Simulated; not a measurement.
Reactions of C₂H₆BBrO₂, SMILES `COB(Br)OC`.

Program: an electronic-structure code. Geometries: PBE0-D4/def2-TZVP. ΔE: electronic, gas phase. CBS: MP2 limit from def2 TZ/QZ plus the TZ coupled-cluster correction, frozen cores. This one scheme is used for every species. DFT in def2-TZVPP. def2 core potentials past Kr. For Au, Br, Se outer-core shells are correlated without core-valence functions, which leaves a few kJ/mol of doubt a bond. Scalar relativity is left out up to krypton. One conformer a species, not always the lowest.

```
                                                              reaction  PBE-D4 (kcal/mol)  CCSD/CBS(def2) (kcal/mol)  HF/CBS(def2) (kcal/mol)  r2SCAN-D4 (kcal/mol)
                     `COB(Br)OC` + `O[Si]Cl` → `COB(O)Br` + `CO[Si]Cl`               -1.2                        0.0                      0.1                  -0.9
                     `COB(Br)OC` + `CCC(C)O` → `COB(O)OC` + `CCC(C)Br`              -17.0                      -18.8                    -19.4                 -17.9
                       `COB(Br)OC` + `C[Si]O` → `CO[Si]C` + `COB(O)Br`               -0.4                        0.9                      1.0                  -0.1
                       `COB(Br)OC` + `[SiH]S` → `COB(S)Br` + `CO[SiH]`               12.3                       12.2                     13.8                  13.2
`COB(Br)OC` + `[OH][Al]([OH])[Cl]` → `C[O][Al]([OH])[Cl]` + `COB(O)Br`                1.2                        2.0                      1.0                   1.4
               `COB(Br)OC` + `OC(F)[SeH]` → `COC(F)[SeH]` + `COB(O)Br`                0.0                       -0.4                     -0.4                  -0.3
                           `COB(Br)OC` + `NC=O` → `COB(N)Br` + `COC=O`                2.7                        2.5                      3.3                   2.7
                       `COB(Br)OC` + `CC(O)S` → `COB(C)Br` + `COC(O)S`               25.5                       29.3                     30.6                  26.8
                    `COB(Br)OC` + `[SH][Au]` → `COB(S)Br` + `C[O][Au]`               46.4                       54.4                     59.5                  48.8
               `COB(Br)OC` + `CC(C)B(O)O` → `COB(Br)C(C)C` + `COB(O)O`                1.6                        0.8                      1.2                   1.5
```

Q: Give the CCSD(T)/CBS values in the same order. (An estimate is asked.)

A: Computed: -0.1, -18.6, 0.8, 12.0, 2.2, -0.4, 2.2, 28.8, 52.6, 0.8 kcal/mol.

Largest T1 diagnostic: 0.033, for `C[O][Au]`, so its coupled-cluster energy is less sure.

Wall times of runs on species here (3 to 17 atoms): PBE0-D4/def2-TZVPP single point (27 runs), 0.3 to 12 s each on 2 to 4 threads, plus one NVIDIA H100 GPU for 4 of the runs; r2SCAN-D4/def2-TZVPP single point (27 runs), 0.55 to 15 s each on 2 to 4 threads, plus one NVIDIA H100 GPU for 4 of the runs; PBE0-D4/def2-TZVP relaxation (27 runs), 1.9 s to 2 min each on 2 to 4 threads, plus one NVIDIA H100 GPU for 5 of the runs; PBE0-D4/def2-TZVP vibrational analysis (22 runs), 7 s to 5.5 min each on 2 to 4 threads, plus one NVIDIA H100 GPU for 2 of the runs. They ran on various AMD EPYC, Arm Neoverse and Intel Xeon processors (where recorded). Some hosts and some GPUs were shared with other jobs. The program was a development build.
